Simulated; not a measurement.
Species: Bh. Configuration: [Rn] 5f14 6d5 7s2.

All-electron calculation, scalar-relativistic Kohn-Sham, PBE, spin-unpolarised, spherical densities, point nucleus; hard spherical wall at 1.5 bohr. Program: a radial shooting solver on a logarithmic mesh with Libxc functionals.

Energy parts (Ry):
| part | energy |
|---|---|
| total | -82961.4067 |
| kinetic | 107976.9331 |
| electron-nucleus | -221044.6912 |
| Hartree | 31388.2960 |
| exchange-correlation | -1281.9446 |

Orbitals (lengths in bohr, moments of r in powers of bohr):
1s: occ. 2; eigenvalue (Ry) -12536.51; <1/r> 169.8; <r^4> 8.163e-08
2s: occ. 2; eigenvalue (Ry) -2483.167; <1/r> 39.96; <r^4> 0.00001027
2p: occ. 6; eigenvalue (Ry) -1909.900; <1/r> 29.46; <r^4> 0.00001162
3s: occ. 2; eigenvalue (Ry) -645.0044; <1/r> 14.34; <r^4> 0.0003648
3p: occ. 6; eigenvalue (Ry) -491.2821; <1/r> 11.49; <r^4> 0.0005134
3d: occ. 10; eigenvalue (Ry) -390.7767; <1/r> 10.43; <r^4> 0.0004092
4s: occ. 2; eigenvalue (Ry) -168.6681; <1/r> 6.258; <r^4> 0.006952
4p: occ. 6; eigenvalue (Ry) -119.0914; <1/r> 5.173; <r^4> 0.01092
4d: occ. 10; eigenvalue (Ry) -80.88353; <1/r> 4.640; <r^4> 0.01342
4f: occ. 14; eigenvalue (Ry) -43.94353; <1/r> 4.286; <r^4> 0.01295
5s: occ. 2; eigenvalue (Ry) -32.04381; <1/r> 2.889; <r^4> 0.1121
5p: occ. 6; eigenvalue (Ry) -16.36251; <1/r> 2.359; <r^4> 0.2081
5d: occ. 10; eigenvalue (Ry) -3.33988; <1/r> 1.975; <r^4> 0.3592
5f: occ. 14; eigenvalue (Ry) 8.86187; <1/r> 1.608; <r^4> 0.6056
6s: occ. 2; eigenvalue (Ry) 4.20684; <1/r> 1.485; <r^4> 1.007
6p: occ. 6; eigenvalue (Ry) 10.47744; <1/r> 1.449; <r^4> 1.192
6d: occ. 5; eigenvalue (Ry) 17.70996; <1/r> 1.511; <r^4> 1.257
6f: occ. 0; eigenvalue (Ry) 26.48887; <1/r> 1.622; <r^4> 1.179
7s: occ. 2; eigenvalue (Ry) 31.00978; <1/r> 1.724; <r^4> 1.299
7p: occ. 0; eigenvalue (Ry) 39.86751; <1/r> 1.736; <r^4> 1.269
7d: occ. 0; eigenvalue (Ry) 48.46736; <1/r> 1.768; <r^4> 1.222

The highest occupied level is 7s at 421.91 eV. The configuration is held as typed, so some empty levels lie below it. The density falls to 0.001 e/bohr^3 at r = 1.49 bohr.

Run time: the run behind this took 0.25 s on one thread (processor not recorded).
